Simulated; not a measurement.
`OC(F)BCl` + `C[SeH]` → `C[Se]BCl` + `OCF`  (ligand exchange at a B–C bond)

Calculated with an electronic-structure code (gas phase, PBE0-D4/def2-TZVP geometries, no zero-point term in ΔE). CBS: MP2 limit from def2 TZ/QZ plus the TZ coupled-cluster correction, frozen cores. DFT in def2-TZVPP. HSE06 is defined as in plane-wave codes. For Se outer-core shells are correlated without core-valence functions, which leaves a few kJ/mol of doubt a bond. Scalar relativity is left out up to krypton. Each species was taken in one conformer, which may not be the lowest.

```
   level  ΔE (kcal/mol)
HSE06-D4          -24.4
  B2PLYP          -23.4
```

What does CCSD(T)/CBS give? (Estimate.)

The program gave: -24.2 kcal/mol. The listed levels differ from it by -0.2, 0.8 kcal/mol.

Largest T1 diagnostic among the species: 0.013.

Leaving LDA and LC-ωPBE aside and taking each functional with its dispersion term where it has one, the values, not all of them listed here, spread over 3.3 kcal/mol, from PBE-QIDH to CAM-B3LYP-D4. At CCSD(T), def2-SVP lies +2.5 kcal/mol from the extrapolated value and def2-TZVPP +0.5 kcal/mol. In def2-TZVPP, CCSD(T) changes the Hartree–Fock value by −3.2 kcal/mol (the triples alone add −0.8 kcal/mol) and MP2 changes it by −5.3 kcal/mol.

CCSD(T)/CBS has its own doubt, a few kJ/mol and more with outer-core shells, so smaller differences from it don't rank the levels.

Wall times of runs on species here (6 to 8 atoms): HSE06-D4/def2-TZVPP single point, 1 s on 2 threads; PBE0-D4/def2-TZVP vibrational analysis (4 runs), 24 s to 2 min each on 2 to 4 threads. They ran on Arm Neoverse V1 or Arm Neoverse V2 (where recorded). Some hosts were shared, so the times are rough. The program was a development build.
